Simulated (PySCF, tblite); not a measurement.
Isomers of C3H7FN2Si2, one GFN2-xTB conformer each. Single-point energies are computed at PBE0/pcSseg-1 (PySCF, gas phase, no added dispersion term), electronic only.

| SMILES | GFN2-xTB relative energy (kcal/mol) |
| --- | --- |
| N#C/C=C\N([SiH3])[SiH2]F | 0.0 |
| Fc1cc([SiH3])n([SiH3])n1 | 27.8 |
| Fc1cnn([SiH3])c1[SiH3] | 29.1 |

Conformers: `[N:1]#[C:2]/[CH:3]=[CH:4]\[N:5]([SiH3:6])[SiH2:7][F:8]` with C3–C4–N5–Si6 0°, C4–N5–Si7–F8 0°.

What does PBE0/pcSseg-1 give for the same structures?

```csv
SMILES,PBE0/pcSseg-1 E (Eh),PBE0/pcSseg-1 (kcal/mol),GFN2-xTB (kcal/mol),point group
N#C/C=C\N([SiH3])[SiH2]F,-906.25026,0.0,0.0,Cs
Fc1cc([SiH3])n([SiH3])n1,-906.18073,43.6,27.8,–
Fc1cnn([SiH3])c1[SiH3],-906.17347,48.2,29.1,near Cs
```

Both levels put the same isomer lowest; measured from each level's own lowest isomer, the values differ by up to 19.1 kcal/mol (Fc1cnn([SiH3])c1[SiH3]: 29.1 against 48.2). As drawn, the lowest has a C≡N group, an Si–F bond and a C=C bond outside aromatic rings, which the highest lacks; the highest has an aromatic ring, an N–N linkage and an Si–C bond, which the lowest lacks.

Which frontier levels, dipoles and rotational constants go with these structures?

```tsv
SMILES	HOMO (eV, PBE0/pcSseg-1)	LUMO (eV)	dipole (D)	A, B, C (MHz)
N#C/C=C\N([SiH3])[SiH2]F	-6.94	-0.99	3.85	2854, 850.8, 666.2
Fc1cc([SiH3])n([SiH3])n1	-7.45	-0.56	3.22	1902, 1132, 721.6
Fc1cnn([SiH3])c1[SiH3]	-7.18	-0.43	2.08	1895, 1277, 776.7
```

What happens when harmonic zero-point energies from GFN2-xTB frequencies are added?

```tsv
SMILES	ZPE (kcal/mol)	electronic (kcal/mol)	with ZPE (kcal/mol)
N#C/C=C\N([SiH3])[SiH2]F	57.1	0.0	0.0
Fc1cc([SiH3])n([SiH3])n1	55.8	43.6	42.4
Fc1cnn([SiH3])c1[SiH3]	55.8	48.2	46.9
```

The zero-point energies span 1.3 kcal/mol. The order is unchanged.

Wall times with 15 atoms in the input: PBE0/pcSseg-1 NMR shielding in PySCF (3 runs), 27 to 53 s each. They ran on one thread of various Arm Neoverse and Intel Xeon processors. The times give a sense of scale. The hosts were shared with other jobs.
